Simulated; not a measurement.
Cu, configuration [Ne] 3s2 3p4 3d10 4s1 5s2 (not the ground configuration).

Calculated with a radial shooting solver on a logarithmic mesh with Libxc functionals: scalar-relativistic Kohn-Sham, B86b exchange with PBE correlation, spin-unpolarised, spherical densities, finite nucleus; Fermi nuclear charge, rms radius 3.8823 fm.

Energy parts (hartree):
| part | energy |
|---|---|
| total | -1649.12248 |
| kinetic | 1673.70460 |
| electron-nucleus | -3947.61279 |
| Hartree | 691.47117 |
| exchange-correlation | -66.68547 |

Orbitals (lengths in bohr, moments of r in powers of bohr; r(max) is where P^2 peaks; r(90%) holds 90 % of the orbital's charge):
orbital  occ.  eigenvalue (hartree)  r(90%)   r(max)     <r^2>
1s          2             -326.6076  0.0931  0.03411  0.003654
2s          2             -40.07868   0.364   0.1964   0.06516
2p          6             -34.75650   0.337   0.1580   0.05213
3s          2              -5.14131    1.05   0.6109    0.5714
3p          4              -3.56507    1.13   0.6155    0.6349
3d         10              -1.02477    1.46   0.5866    0.9485
4s          1              -0.55747    3.30    1.885     5.621
5s          2              -0.09476    8.76    5.569     41.92

The highest occupied level is 5s at -2.579 eV. Summed over all electrons, <r^2> = 103.1 bohr^2, which gives a Langevin (diamagnetic) susceptibility term of -81.6 x 10^-6 cm^3/mol. The density falls to 0.001 e/bohr^3 at r = 5.93 bohr.

Cost: the calculation behind this took 0.09 s of wall time on one thread (processor not recorded).
